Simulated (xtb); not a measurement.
AsF$_{3}$, charge -1, doublet, at a GFN2-xTB geometry (a state made from the parent by changing its charge; the spin is typed, not shown lowest). Base run: GFN2-xTB (xtb).

Geometry (Å):
```xyz
4

F     -1.8171    -0.8906     0.0733
As     0.1336    -0.3075     0.0321
F      1.8960     0.7090    -0.0543
F     -0.5687     1.3092    -0.1367
```
Charge -1, spin multiplicity 2.
All else is at xtb's defaults.
Base energy -16.86495 Eh.

Each row names what was changed in the base input (with any setting that the change needs).

```
change                         ΔE vs base (eV)  SCF cycles
-----------------------------  ---------------  ----------
base                                      0.00          12
charge = 0; multiplicity = 1              8.08          14
charge = -2; multiplicity = 1             0.47           9
charge = -1; multiplicity = 4             7.41          13
charge = -1; multiplicity = 6            16.92          19
charge = 1; multiplicity = 2             25.50          15
charge = 0; multiplicity = 3              9.94          11
```

All states are at the same geometry, so the differences are vertical. In GFN-xTB differences between charges lack an empirical shift and aren't ionisation energies, and spin states lack spin polarisation.
